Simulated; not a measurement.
All-electron atom: Th III in [Hg] 5f1 6p4 6d1 6f2 (not the ground configuration). Method: Dirac Kohn-Sham, BLYP, spin-unpolarised, spherical densities, finite nucleus; open shells fill j = l - 1/2 first; Fermi nuclear charge, rms radius 5.7848 fm; computed with a radial shooting solver on a logarithmic mesh with Libxc functionals.

Spin-orbit splittings of the eigenvalues, e(l+1/2) - e(l-1/2), with zeta = 2 splitting/(2l+1) and mean radii in bohr:

| shell | occ. | splitting (eV) | zeta (eV) | <r> j=l-1/2 | <r> j=l+1/2 |
|---|---|---|---|---|---|
| 2p | 6 | 3434 | 2289 | 0.04745 | 0.05741 |
| 3p | 6 | 786.3 | 524.2 | 0.1430 | 0.1610 |
| 3d | 10 | 161.4 | 64.57 | 0.1390 | 0.1443 |
| 4p | 6 | 202.7 | 135.1 | 0.3303 | 0.3664 |
| 4d | 10 | 37.50 | 15.00 | 0.3643 | 0.3753 |
| 4f | 14 | 9.557 | 2.731 | 0.3676 | 0.3731 |
| 5p | 6 | 46.43 | 30.95 | 0.7290 | 0.8085 |
| 5d | 10 | 6.809 | 2.724 | 0.9152 | 0.9437 |
| 5f | 1 | 0.6989 | 0.1997 | 1.482 | 1.511 |
| 6p | 4 | 8.282 | 5.522 | 1.689 | 1.884 |
| 6d | 1 | 0.8443 | 0.3377 | 2.497 | 2.574 |
| 6f | 2 | 0.06056 | 0.01730 | 5.157 | 5.206 |
| 7p | 0 | 1.666 | 1.111 | 3.816 | 4.190 |

The run behind this needed 0.26 s on one thread (processor not recorded).
